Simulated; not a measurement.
A set of 12 reactions (group exchange), with CCSD(T)/CBS values in kJ/mol:

| reaction | ΔE |
| --- | --- |
| `CCC[BH][AlH2]` + `CCC(=O)O` → `CCCCC(=O)O` + `C[BH][AlH2]` | -4.7 |
| `O[SiH2][SiH](F)S` + `CCCC(C)C` → `C[SiH](F)[SiH2]O` + `CC(C)CCS` | 67.8 |
| `OB([SiH3])CF` + `CC#CS` → `OBCF` + `CC#CS[SiH3]` | -78.7 |
| `CC[SiH2]F` + SiH₄ → `F[SiH2][SiH3]` + `CC` | 7.6 |
| `CC(=N)C[SeH]` + `[Cl][Hf]([Cl])([Cl])[Cl]` → `[Cl][Hf]([Cl])([Cl])[SeH]` + `CC(=N)CCl` | 79.3 |
| `N[SiH](O)[SbH2]` + H₂O → `[SbH3]` + `N[SiH](O)O` | -85.4 |
| `[GaH2][CH]1CO1` + `F[SiH3]` → `F[SiH2][GaH2]` + `C1CO1` | -18.6 |
| `NCCN` + `CCC` → `CC(C)CN` + CH₃NH₂ | 1.9 |
| `CCB(S)S` + `[F][SnH2][F]` → `C[CH2][SnH]([F])[F]` + `SBS` | -3.9 |
| `O[SiH](O)[SiH2][SiH3]` + `CO[CH2][AlH2]` → `CO[CH2][AlH][SiH3]` + `O[SiH](O)[SiH3]` | 6.3 |
| `[CH3][In]([OH])[OH]` + `CC` → `C[CH2][In]([OH])[OH]` + CH₄ | 5.7 |
| `[SiH3][SiH2][InH2]` + `OCO` → `OC(O)[SiH2][SiH3]` + `[InH3]` | 74.4 |

Program: an electronic-structure code. Geometries: PBE0-D4/def2-TZVP. ΔE: electronic, gas phase. CCSD(T)/CBS adds triple-zeta CCSD(T) − MP2 to the extrapolated MP2 energy (def2 sets, frozen cores). This one scheme is used for every species. Functionals use def2-TZVPP. B3LYP here is the variant with VWN-RPA as its local correlation; programs differ in this. def2 core potentials past Kr. For Ga, Hf, In, Sb, Se, Sn outer-core shells are correlated without core-valence functions, which leaves a few kJ/mol of doubt a bond. Scalar relativity is left out up to krypton. One conformer a species, not always the lowest.

(1) Give the mean, mean absolute and largest difference (level minus CCSD(T)/CBS, kJ/mol) for: PBE-D4, B3LYP-D4, ωB97X-V, ωB97M-V, B2PLYP, PBE, r2SCAN, PBE0, HF/def2-TZVPP, CCSD/def2-TZVPP, HF/def2-QZVPP, HF/CBS(def2), MP2/CBS(def2), CCSD/CBS(def2). (An estimate is asked.)

The largest T1 diagnostic in the set is 0.016, for `[CH3][In]([OH])[OH]` (customary mark 0.02).

CCSD(T)/CBS is a level of theory with its own doubt, and the functionals carry their triple-zeta basis error, so these figures describe this set and don't rank the functionals.

## Answers

(1) Computed: 
```csv
level,mean,mean absolute,largest
PBE-D4,-0.4,5.4,-13.7
B3LYP-D4,-0.8,3.0,-7.1
ωB97X-V,-0.7,3.9,-9.8
ωB97M-V,-0.4,3.8,-10.5
B2PLYP,-1.0,2.5,-12.1
PBE,-0.8,5.5,-15.0
r2SCAN,-0.9,3.4,-8.1
PBE0,-0.4,4.5,-14.6
HF/def2-TZVPP,-1.5,7.1,-32.0
CCSD/def2-TZVPP,-0.5,2.8,-14.0
HF/def2-QZVPP,-1.5,7.3,-32.4
HF/CBS(def2),-1.5,7.3,-32.5
MP2/CBS(def2),1.0,3.6,-12.0
CCSD/CBS(def2),0.0,1.0,-3.6
```

Wall times of runs on species here (3 to 20 atoms): PBE-D4/def2-TZVPP single point (47 runs), 0.25 to 8.5 s each on 2 to 4 threads, plus one NVIDIA H100 GPU for 3 of the runs; wB97X-V/def2-TZVPP single point (47 runs), 0.5 to 20 s each on 2 to 4 threads, plus one NVIDIA H100 GPU for 3 of the runs; MP2/def2-QZVPP single point (36 runs), 4.3 to 74 s each on 2 to 4 threads, plus one NVIDIA H100 GPU for 3 of the runs; PBE0-D4/def2-TZVP vibrational analysis (36 runs), 0.8 s to 11 min each on 2 to 4 threads, plus one NVIDIA H100 GPU for 2 of the runs. They ran on various AMD EPYC, Arm Neoverse and Intel Xeon processors (where recorded). Some hosts and some GPUs were shared, so the times are rough. The program was a development build.
